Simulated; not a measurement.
Reactions of Al$_{2}$H$_{6}$OSi (`[AlH2][O][SiH2][AlH2]`).

Gas-phase electronic energies from the program, PBE0-D4/def2-TZVP geometries. CCSD(T)/CBS adds triple-zeta CCSD(T) − MP2 to the extrapolated MP2 energy (def2 sets, frozen cores). This one scheme is used for every species. Double bonds are as drawn, so ΔE can hold a change between cis and trans. For Se outer-core shells are correlated without core-valence functions, which leaves a few kJ/mol of doubt a bond. Scalar relativity is left out up to krypton. Each species was taken in one conformer, which may not be the lowest. Close contacts that the SMILES don't draw, and that count in the energies: Al···F 2.14 Å in `FC[BH][AlH2]`.

```tsv
reaction	CCSD/CBS(def2) (kcal/mol)	CCSD(T)/CBS(def2) (kcal/mol)
`[AlH2][O][SiH2][AlH2]` + `OC[SiH](F)F` → `F[SiH](F)C[O][AlH2]` + `[AlH2][O][SiH3]`	-37.4	-37.0
`[AlH2][O][SiH2][AlH2]` + H₂O → `O[SiH2][AlH2]` + `[OH][AlH2]`	5.6	5.5
`[AlH2][O][SiH2][AlH2]` + H₂S → `[AlH2][SiH2]S` + `[OH][AlH2]`	9.8	9.0
`[AlH2][O][SiH2][AlH2]` + ethane → `CC[SiH2][AlH2]` + `[OH][AlH2]`	26.6	25.5
`[AlH2][O][SiH2][AlH2]` + H₂S → `[AlH2][O][SiH2]S` + `[AlH3]`	-18.8	-18.9
`[AlH2][O][SiH2][AlH2]` + `NC(O)=S` → `NC(=S)[O][AlH2]` + `O[SiH2][AlH2]`	12.8	12.5
`[AlH2][O][SiH2][AlH2]` + `CBCF` → `FC[BH][AlH2]` + `CO[SiH2][AlH2]`	67.1	66.0
`[AlH2][O][SiH2][AlH2]` + H₂ → `[AlH2][SiH3]` + `[OH][AlH2]`	17.2	17.5
`[AlH2][O][SiH2][AlH2]` + `OBF` → `F[BH][AlH2]` + `O[SiH2][O][AlH2]`	16.8	17.2
`[AlH2][O][SiH2][AlH2]` + `C/N=C/[SeH]` → `C/N=C\[Se][AlH2]` + `O[SiH2][AlH2]`	10.1	8.8
```

Largest T1 diagnostic: 0.017, for `NC(=S)[O][AlH2]`.

Wall times of runs on species here (2 to 13 atoms): PBE0-D4/def2-TZVP relaxation (25 runs), 0.15 to 81 s each; PBE0-D4/def2-TZVP vibrational analysis (19 runs), 0.15 s to 3.5 min each. They ran on 2 to 4 threads of various AMD EPYC, Arm Neoverse and Intel Xeon processors (where recorded). Some hosts were shared, and the program was a development build.
